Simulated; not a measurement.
`BCCS` and `C#CCCS` differ in one atom or group.

PBE0-D4/def2-TZVP geometries, multiplicity 1. Each molecule was computed in one conformer, which needn't be the lowest.

| property | `BCCS` |
| --- | --- |
| size of the dipole moment (ωB97M-V/def2-TZVPP) / D | 1.18 |
| HOMO–LUMO gap (PBE0/def2-TZVPP) / eV | 5.25 |
| HOMO energy (PBE/def2-TZVPP) / eV | -5.54 |
| HOMO–LUMO gap (PBE/def2-TZVPP) / eV | 2.98 |
| size of the dipole moment (B3LYP/def2-TZVPP) / D | 1.20 |
| size of the dipole moment (PBE/def2-TZVPP) / D | 1.14 |

Problem. Give the same properties after the change, and the shifts. (Estimate.)

Solution. Computed: 
| property | `C#CCCS` | shift |
| --- | --- | --- |
| size of the dipole moment (ωB97M-V/def2-TZVPP) / D | 1.41 | 0.23 |
| HOMO–LUMO gap (PBE0/def2-TZVPP) / eV | 7.30 | 2.05 |
| HOMO energy (PBE/def2-TZVPP) / eV | -5.60 | -0.06 |
| HOMO–LUMO gap (PBE/def2-TZVPP) / eV | 5.10 | 2.12 |
| size of the dipole moment (B3LYP/def2-TZVPP) / D | 1.43 | 0.23 |
| size of the dipole moment (PBE/def2-TZVPP) / D | 1.44 | 0.30 |

With PBE0 the HOMO falls by 0.06 eV and the LUMO rises by 1.98 eV, so the gap widens by about 2.04 eV. PBE moves the HOMO by -0.06 eV and ωB97M-V by -0.07 eV. Dipoles are sizes alone; their direction can turn.

Positive LUMOs are unbound, so they and the gaps depend on the basis.

B3LYP here is the variant with VWN-RPA as its local correlation; programs differ in this.

Wall-clock times of runs on species here (11 atoms): PBE0-D4/def2-TZVPP single point (2 runs), 2.5 to 4.6 s each; B97M-V/def2-TZVPP single point (2 runs), 8.5 to 15 s each; PBE0-D4/def2-TZVP relaxation (2 runs), 28 to 68 s each; PBE0-D4/def2-TZVP vibrational analysis (2 runs), 2.4 to 3.6 min each. They ran on 2 to 4 threads of Arm Neoverse V1 (where recorded). Some hosts were shared, and the program was a development build.
